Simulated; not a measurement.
`C/N=C\[SiH3]` + `FB[SeH]` → `C[Se]BF` + `N=C[SiH3]`  (substitution at a C–N bond)

Computed with an electronic-structure code on PBE0-D4/def2-TZVP structures; ΔE is electronic, products minus reactants. CBS: MP2 limit from def2 TZ/QZ plus the TZ coupled-cluster correction, frozen cores. DFT in def2-TZVPP. B3LYP here is the variant with VWN-RPA as its local correlation; programs differ in this. HSE06 is defined as in plane-wave codes. For Se outer-core shells are correlated without core-valence functions, which leaves a few kJ/mol of doubt a bond. Scalar relativity is left out up to krypton. Each species was taken in one conformer, which may not be the lowest.

Task: Is it downhill or uphill in electronic energy at CCSD(T)/CBS, and by how much? (An estimate is asked.)

Result: the program gave: Downhill: ΔE = -4.2 kcal/mol.

Task: What do these levels give: B3LYP-D4, r2SCAN0-D4, HSE06-D4, PBE-QIDH, r2SCAN, B3LYP, r2SCANh, LC-ωPBE, MP2/def2-SVP, HF/CBS(def2), MP2/CBS(def2), CCSD/CBS(def2)? (Best estimate.)

Result: Computed: B3LYP-D4 -3.1, r2SCAN0-D4 -2.9, HSE06-D4 -2.8, PBE-QIDH -3.6, r2SCAN -2.7, B3LYP -3.5, r2SCANh -2.8, LC-ωPBE -3.1, MP2/def2-SVP -0.9, HF/CBS(def2) -4.2, MP2/CBS(def2) -4.8, CCSD/CBS(def2) -4.3 kcal/mol.

Largest T1 diagnostic among the species: 0.012.

Leaving LDA and LC-ωPBE aside and taking each functional with its dispersion term where it has one, the values, not all of them listed here, spread over 1.5 kcal/mol, from B2PLYP to revPBE-D4. LDA lies +3.1 kcal/mol from PBE without D4. At CCSD(T), def2-SVP lies +4.0 kcal/mol from the extrapolated value and def2-TZVPP +0.1 kcal/mol.

Wall-clock times of runs on species here (5 to 11 atoms): revPBE-D4/def2-TZVPP single point (4 runs), 1.2 to 2.8 s each; LC-wPBE/def2-TZVPP single point (2 runs), 1.6 to 3.7 s each; r2SCAN0-D4/def2-TZVPP single point (4 runs), 2.8 to 7 s each; PBE0-D4/def2-TZVP vibrational analysis (4 runs), 41 s to 3.1 min each. They ran on 2 threads of Arm Neoverse V1 or Arm Neoverse V2 (where recorded). Some hosts were shared, so the times are rough. The program was a development build.
